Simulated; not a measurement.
`CO[Si](F)(Cl)Cl` → `F[SiH](Cl)Cl` + `C=O` at 700 K and 1 bar (β-hydride elimination).

Computed with an electronic-structure code on PBE0-D4/def2-TZVP structures; ΔE is electronic, products minus reactants. CBS: MP2 limit from def2 TZ/QZ plus the TZ coupled-cluster correction, frozen cores. This one scheme is used for every species. One conformer a species, not always the lowest.

```csv
species,CCSD(T)/CBS energy (Eh),H − E (kJ/mol),S (J/(mol·K))
`CO[Si](F)(Cl)Cl`,-1423.67729,209.0,494.2
`F[SiH](Cl)Cl`,-1309.19911,90.0,382.9
`C=O`,-114.39408,97.4,254.3
```

H − E and S are ideal-gas, rigid-rotor, harmonic terms from PBE0-D4/def2-TZVP, for one conformer and one mirror image of each species. 1 Eh = 2625.50 kJ/mol, R = 8.31446 J/(mol·K).

Problem. By hand: ΔE, ΔH, ΔS and ΔG.

Solution. ΔE = (-1309.19911) + (-114.39408) − (-1423.67729) = 0.08410 Eh = 220.8 kJ/mol. Δ(H − E) = 90.0 + 97.4 − 209.0 = -21.6, so ΔH = 199.2 kJ/mol. ΔS = 382.9 + 254.3 − 494.2 = 143.0 J/(mol·K). ΔG = 199.2 − 700 × (143.0)/1000 = 99.1 kJ/mol.

Problem. By hand: the equilibrium constant, and the temperature at which ΔG would vanish if ΔH and ΔS stayed fixed.

Solution. log₁₀ K = −ΔG/(RT ln 10) = -7.4. ΔG = 0 at ΔH/ΔS = 1393 K.

The number of gas molecules changes by +1, which sets the sign of ΔS. A doubt of 5 kJ/mol in ΔE shifts log₁₀ K by 0.4 here. Other conformers and mirror images would add mixing entropy, several J/(mol·K) or more a flexible species. Modes under 60 cm⁻¹, often nearly free rotors, make the harmonic entropy too high. These are equilibria of isolated gas molecules and say nothing of rates. Largest T1 diagnostic: 0.015 (customary marks: 0.02 for closed shells, 0.045 for open ones).

Wall-clock times of runs on species here (4 to 9 atoms): PBE0-D4/def2-TZVP relaxation (3 runs), 4.1 to 23 s each; PBE0-D4/def2-TZVP vibrational analysis (3 runs), 4 s to 1.7 min each. They ran on 2 to 4 threads (processor not recorded). The program was a development build.
